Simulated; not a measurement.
`[CH3][Al]([NH2])[AlH2]` + H₂ → `[NH2][AlH][AlH2]` + CH₄ at 400 K and 1 bar (hydrogenolysis of the Al–C bond).

Gas-phase electronic energies from the program, PBE0-D4/def2-TZVP geometries. CBS: MP2 limit from def2 TZ/QZ plus the TZ coupled-cluster correction, frozen cores. This one scheme is used for every species. One conformer a species, not always the lowest.

| species | CCSD(T)/CBS energy (Eh) | H − E (kJ/mol) | S (J/(mol·K)) |
| --- | --- | --- | --- |
| `[CH3][Al]([NH2])[AlH2]` | -581.02251 | 235.1 | 426.8 |
| H₂ | -1.17544 | 38.0 | 139.0 |
| `[NH2][AlH][AlH2]` | -541.74510 | 150.9 | 366.4 |
| CH₄ | -40.46206 | 131.3 | 197.2 |

H − E and S are ideal-gas, rigid-rotor, harmonic terms from PBE0-D4/def2-TZVP, for one conformer and one mirror image of each species. For small species the MP2-based limit differs from directly extrapolated CCSD(T) by up to some mEh (0.8 for H₂); such offsets cancel only in part. 1 Eh = 2625.50 kJ/mol, R = 8.31446 J/(mol·K).

Problem. By hand: ΔE, ΔH, ΔS and ΔG.

Solution. ΔE = (-541.74510) + (-40.46206) − (-581.02251) − (-1.17544) = -0.00921 Eh = -24.2 kJ/mol. Δ(H − E) = 150.9 + 131.3 − 235.1 − 38.0 = 9.1, so ΔH = -15.1 kJ/mol. ΔS = 366.4 + 197.2 − 426.8 − 139.0 = -2.2 J/(mol·K). ΔG = -15.1 − 400 × (-2.2)/1000 = -14.2 kJ/mol.

Problem. By hand: the equilibrium constant, and the temperature at which ΔG would vanish if ΔH and ΔS stayed fixed.

Solution. log₁₀ K = −ΔG/(RT ln 10) = 1.9. ΔG = 0 at ΔH/ΔS = 6864 K, far beyond where these terms or the molecules hold.

The number of gas molecules stays the same, so ΔS is small and ΔH decides. A doubt of 5 kJ/mol in ΔE shifts log₁₀ K by 0.7 here. Other conformers and mirror images would add mixing entropy, several J/(mol·K) or more a flexible species. Modes under 60 cm⁻¹, often nearly free rotors, make the harmonic entropy too high. These are equilibria of isolated gas molecules and say nothing of rates. Largest T1 diagnostic: 0.012 (customary marks: 0.02 for closed shells, 0.045 for open ones).

Wall times of runs on species here (2 to 11 atoms): PBE0-D4/def2-TZVP relaxation (4 runs), 0.15 to 43 s each; PBE0-D4/def2-TZVP vibrational analysis (4 runs), 0.15 s to 2.6 min each. They ran on 2 threads of Arm Neoverse V1 or Arm Neoverse V2 (where recorded). Some hosts were shared, and the program was a development build.
